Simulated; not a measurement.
The multiplicity was assumed; other spin states weren't computed.

B3LYP has the VWN-RPA correlation part, as in Gaussian. 

[Ni(edt)2] (charge 0, multiplicity 1)

Calculation: B3LYP-D3(BJ)/def2-SVPD // r2SCAN-D4/def2-SVP.

- HOMO = -6.30 eV
- dipole moment = 0.00 D
- LUMO = -4.32 eV
- HOMO–LUMO gap = 1.98 eV
- total energy = -3255.3688 Ha

```xyz
13

Ni     0.0016    -0.0014    -0.0016
S      1.4092    -0.2371     1.6060
C      2.4217     1.1256     1.4485
C      2.2044     2.0428     0.4437
S      0.9198     1.8287    -0.6566
S     -1.4081     0.2361    -1.6072
C     -2.4227    -1.1247    -1.4475
C     -2.2045    -2.0428    -0.4436
S     -0.9170    -1.8312     0.6538
H      3.2397     1.2383     2.1696
H      2.8396     2.9277     0.3190
H     -3.2427    -1.2357    -2.1666
H     -2.8410    -2.9265    -0.3176
```
Charge 0, spin multiplicity 1.
